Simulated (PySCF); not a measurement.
Species: Ga(NCMe)F3, C₂H₃F₃GaN.
Structure used (PBE0-D3(BJ)/def2-SVP), in Å, numbered top down from 1:
```
atom  x, y, z in Å
Ga1   -0.011   -0.014   -2.404
N2     0.035   -0.004   -0.347
C3     0.035   -0.004    0.802
C4     0.032   -0.002    2.246
H5    -1.004   -0.056    2.610
H6     0.500    0.922    2.615
H7     0.594   -0.870    2.618
F8     1.702   -0.019   -2.759
F9    -0.877    1.478   -2.698
F10   -0.881   -1.507   -2.680
```

The closed-shell ground state was solved at several levels (PySCF, density fitting, gas phase). Relativistic effects, spin–orbit coupling among them, are left out although an element past zinc is present.

```csv
level,basis functions,HOMO (eV),LUMO (eV),gap (eV),dipole (D)
PBE/pcSseg-1 (pcSseg-2 on Ga),180,-7.96,-2.41,5.55,9.63
PBE0/def2-SVPD,191,-10.26,-1.47,8.79,9.99
PBE/pcJ-1 (pcSseg-1 on Ga),233,-7.86,-2.41,5.45,9.64
B3LYP/pcSseg-1 (pcSseg-2 on Ga),180,-9.73,-1.62,8.11,9.80
```

What might PBE0/pcSseg-1 (pcSseg-2 on Ga) (180 basis functions) give for the same quantities?

HOMO -10.07 eV, LUMO -1.35 eV, gap 8.72 eV, dipole 9.86 D.

Over all these levels, which gives the widest orbital gap and which the narrowest?

PBE0/def2-SVPD (global hybrid, 25 % exact exchange) has the widest, 8.79 eV, and PBE/pcJ-1 (pcSseg-1 on Ga) (GGA) the narrowest, 5.45 eV. Functional and basis both differ between the two, so the spread mixes both effects.

In the pcSseg-1 (pcSseg-2 on Ga) basis, how does the gap go with the fixed share of exact exchange?

PBE (0 %) 5.55 eV; B3LYP (20 %) 8.11 eV; PBE0 (25 %) 8.72 eV. Each rise in the share widens the gap here.

How far do the dipole and the HOMO energy spread over the levels?

The dipole runs from 9.63 to 9.99 D (mean 9.78 D) and the HOMO from -10.26 to -7.86 eV.

Wall times with 10 atoms in the input: B3LYP/pcSseg-1 Ga:pcSseg-2 NMR shielding, 20 s; PBE/pcSseg-1 Ga:pcSseg-2 NMR shielding, 26 s; PBE0/pcSseg-1 Ga:pcSseg-2 NMR shielding, 28 s; PBE/pcJ-1 Ga:pcSseg-1 indirect spin-spin coupling, 37 s; TDDFT PBE0/def2-SVPD, 4.5 min. They ran on one thread of Arm Neoverse V1. The times give a sense of scale, and aren't a controlled comparison. The hosts were shared with other jobs.
